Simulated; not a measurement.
The multiplicity was assumed; other spin states weren't computed. def2 core potentials replace the inner electrons of Hf.

**Hf6O4(OH)4(CH2=CHCO2)12 (charge 0, multiplicity 1)**

Method: PBE-D3(BJ)/def2-SVP.

The HOMO is -5.94 eV and the dipole moment is 0.66 D. The LUMO is -2.59 eV, the HOMO–LUMO gap is 3.35 eV and the vertical ionisation energy (Delta-SCF) comes out as 7.31 eV. The vertical electron affinity (Delta-SCF) is 1.47 eV and the total energy is -4086.6051 Ha.

```xyz
114

Hf     2.5109     0.0778    -0.0002
Hf     0.0037     2.5890    -0.0057
Hf     0.0002     0.0824     2.5068
Hf    -2.5073     0.0817    -0.0035
Hf    -0.0003    -2.4289     0.0011
Hf     0.0041     0.0759    -2.5110
O      1.4103     1.4892     1.4045
H      1.9713     2.0502     1.9676
O      1.0470     1.1209    -1.0463
O      1.0441    -0.9636     1.0443
O      1.4102    -1.3320    -1.4070
H      1.9720    -1.8946    -1.9679
O     -1.0417     1.1256     1.0395
O     -1.4048     1.4859    -1.4130
H     -1.9661     2.0472    -1.9756
O     -1.4083    -1.3254     1.4077
H     -1.9711    -1.8873     1.9681
O     -1.0418    -0.9654    -1.0454
O      3.5695     2.0373    -0.0657
O      1.9699     3.6499    -0.0704
C      3.1811     3.2504    -0.1518
C      4.2121     4.3085    -0.3587
C      5.5199     4.0246    -0.4991
H      3.8263     5.3389    -0.3996
H      5.8629     2.9784    -0.4559
H      6.2671     4.8168    -0.6587
O      3.5723     0.0171     1.9644
O      1.9607     0.0209     3.5649
C      3.1743    -0.0561     3.1769
C      4.2364    -0.2387     4.2080
C      3.9569    -0.3685     5.5179
H      5.2664    -0.2704     3.8201
H      2.9108    -0.3357     5.8625
H      4.7525    -0.5097     6.2652
O      3.5708    -1.8898     0.0694
O      1.9584    -3.4898     0.0659
C      3.1717    -3.1011     0.1496
C      4.2310    -4.1320     0.3510
C      3.9484    -5.4399     0.4925
H      5.2613    -3.7454     0.3874
H      2.9020    -5.7826     0.4542
H      4.7412    -6.1873     0.6485
O      3.5709     0.1336    -1.9596
O      1.9705     0.1394    -3.5714
C      3.1822     0.2183    -3.1725
C      4.2126     0.4190    -4.2324
C      5.5209     0.5583    -3.9504
H      3.8253     0.4574    -5.2623
H      5.8638     0.5182    -2.9041
H      6.2680     0.7145    -4.7433
O     -0.0599     3.6539     1.9557
O     -0.0644     2.0458     3.5598
C     -0.1427     3.2581     3.1683
C     -0.3402     4.3215     4.1956
C     -0.4851     4.0427     5.5039
H     -0.3709     5.3509     3.8062
H     -0.4527     2.9967     5.8487
H     -0.6384     4.8381     6.2490
O     -1.9623     3.6508     0.0563
O     -3.5649     2.0413     0.0523
C     -3.1746     3.2543     0.1331
C     -4.2041     4.3161     0.3271
C     -5.5139     4.0373     0.4593
H     -3.8152     5.3454     0.3651
H     -5.8599     2.9919     0.4204
H     -6.2596     4.8328     0.6095
O      0.0647     3.6418    -1.9677
O      0.0673     2.0384    -3.5765
C      0.1402     3.2517    -3.1809
C      0.3201     4.2816    -4.2444
C      0.4410     5.5928    -3.9669
H      0.3564     3.8924    -5.2738
H      0.4047     5.9392    -2.9216
H      0.5803     6.3393    -4.7637
O     -1.9652     0.1471     3.5701
O     -3.5649     0.1482     1.9575
C     -3.1761     0.2337     3.1703
C     -4.2059     0.4459     4.2286
C     -5.5128     0.5941     3.9451
H     -3.8199     0.4851     5.2590
H     -5.8556     0.5530     2.8988
H     -6.2591     0.7587     4.7372
O      0.0608    -1.8812     3.5735
O      0.0595    -3.4850     1.9648
C      0.1409    -3.0938     3.1769
C      0.3391    -4.1216     4.2397
C      0.4839    -5.4301     3.9613
H      0.3708    -3.7322     5.2692
H      0.4514    -5.7761     2.9157
H      0.6381    -6.1753     4.7566
O     -3.5716    -1.8819    -0.0635
O     -1.9624    -3.4851    -0.0623
C     -3.1752    -3.0946    -0.1404
C     -4.2387    -4.1233    -0.3294
C     -3.9615    -5.4330    -0.4652
H     -5.2679    -3.7335    -0.3616
H     -2.9162    -5.7796    -0.4330
H     -4.7583    -6.1779    -0.6126
O     -3.5678     0.0130    -1.9696
O     -1.9561     0.0126    -3.5701
C     -3.1692    -0.0670    -3.1815
C     -4.2304    -0.2617    -4.2115
C     -3.9502    -0.3968    -5.5206
H     -5.2600    -0.2977    -3.8230
H     -2.9044    -0.3577    -5.8655
H     -4.7445    -0.5465    -6.2677
O     -0.0632    -3.4964    -1.9632
O     -0.0568    -1.8868    -3.5661
C     -0.1457    -3.0986    -3.1751
C     -0.3590    -4.1585    -4.2031
C     -0.5055    -3.8771    -5.5107
H     -0.4008    -5.1879    -3.8148
H     -0.4624    -2.8312    -5.8547
H     -0.6714    -4.6694    -6.2563
```
